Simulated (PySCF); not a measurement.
Computed vibrations of La(CH3)3

La(CH3)3 (singlet). PySCF 2.14.0, RKS PBE0, La lcecp-1-SVP with ECP46, C def2-SVP, H def2-SVP; non-relativistic Hamiltonian with scalar-relativistic core potentials where named; density fitting; no spin-orbit coupling. Central differences of gradients.

```xyz
13

La    0.0000    0.0000    0.2373
C     2.3056    0.0011   -0.6967
H     2.4028    0.7748   -1.4837
H     3.0982    0.2164    0.0485
H     2.5707   -0.9650   -1.1689
C    -1.1537    1.9961   -0.6967
H    -1.8724    1.6934   -1.4837
H    -1.7365    2.5749    0.0485
H    -0.4496    2.7088   -1.1689
C    -1.1519   -1.9972   -0.6967
H    -0.5304   -2.4683   -1.4837
H    -1.3617   -2.7913    0.0485
H    -2.1210   -1.7438   -1.1689
```

Run from Python with OMP_NUM_THREADS=2. Where DIIS fails, smearing, a level shift and second-order steps follow.
It took 2.1 min on 2 threads of Arm Neoverse V2 (shared host).

Problem. What are the harmonic wavenumbers and infrared intensities?

Solution. Modes are labelled in C3; negative numbers are unstable modes, those under 60 cm⁻¹ near the noise; a finer grid moves soft modes by up to 10 cm⁻¹.
| cm⁻¹ | km/mol | symmetry |
| --- | --- | --- |
| 48 | 1.0 | a |
| 56 | 0.1 | e |
| 56 | 0.1 | e |
| 79 | 6.3 | a |
| 95 | 0.9 | e |
| 95 | 0.9 | e |
| 314 | 8.8 | e |
| 314 | 8.8 | e |
| 322 | 0.7 | a |
| 381 | 19.4 | a |
| 383 | 81.4 | e |
| 383 | 81.4 | e |
| 418 | 46.8 | a |
| 445 | 73.2 | e |
| 445 | 73.2 | e |
| 1121 | 4.8 | e |
| 1121 | 4.8 | e |
| 1124 | 2.5 | a |
| 1399 | 1.8 | a |
| 1402 | 4.3 | e |
| 1402 | 4.3 | e |
| 1408 | 0.2 | e |
| 1408 | 0.2 | e |
| 1409 | 6.9 | a |
| 2989 | 17.1 | e |
| 2989 | 17.1 | e |
| 2991 | 0.3 | a |
| 3083 | 6.0 | e |
| 3083 | 6.0 | e |
| 3085 | 69.6 | a |
| 3095 | 0.0 | a |
| 3097 | 23.3 | e |
| 3097 | 23.3 | e |

Problem. Is this a minimum?

Solution. Yes, within the noise of the softest modes. Ideal gas at 298.15 K and 1 bar: S = 425.2 J/(mol K), Cp = 145.5 J/(mol K), H − H(0 K) = 30.6 kJ/mol (rigid rotor, harmonic modes, spin degeneracy alone; the modes under 60 cm⁻¹ make these uncertain).
